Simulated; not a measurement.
Po+, configuration [Hg] 6p3 (the NIST ground configuration). Calculated with a radial shooting solver on a logarithmic mesh with Libxc functionals: Dirac Kohn-Sham, PBE, spin-unpolarised, spherical densities, finite nucleus; open shells fill j = l - 1/2 first; Fermi nuclear charge, rms radius 5.5628 fm.

Normalised radial functions P(r) = r R(r) (large component), r in bohr:

r,5p1/2,6p1/2,6p3/2
0.003213,0.0481,0.0157,0.0051
0.005069,0.0808,0.0263,0.0111
0.007998,0.1355,0.0441,0.0233
0.01272,0.2196,0.0714,0.0456
0.02007,0.3145,0.1023,0.0774
0.03166,0.3469,0.1127,0.1029
0.04996,0.1683,0.0542,0.0774
0.07945,-0.2727,-0.0894,-0.0413
0.1254,-0.4738,-0.1526,-0.1444
0.1978,0.1878,0.0661,0.0007
0.3121,0.6995,0.2184,0.2074
0.4923,-0.3741,-0.1555,-0.0532
0.783,-1.2859,-0.3121,-0.3224
1.235,-0.6916,0.2871,0.1162
1.949,-0.1116,0.7299,0.6393
3.075,-0.0042,0.5200,0.5820
4.891,0.0000,0.1459,0.2130
7.717,0.0000,0.0128,0.0264

5p1/2: eigenvalue -133.71 eV, 3 radial nodes at r = 0.0609, 0.180, 0.439 bohr, <r> = 0.860 bohr, 90 % of the charge inside 1.23 bohr. 6p1/2: eigenvalue -14.577 eV, 4 radial nodes at r = 0.0607, 0.179, 0.425, 1.03 bohr, <r> = 2.43 bohr, 90 % of the charge inside 3.58 bohr. 6p3/2: eigenvalue -11.831 eV, 4 radial nodes at r = 0.0697, 0.198, 0.466, 1.14 bohr, <r> = 2.74 bohr, 90 % of the charge inside 4.05 bohr.

The calculation behind this took 0.14 s of wall time on one thread (processor not recorded).
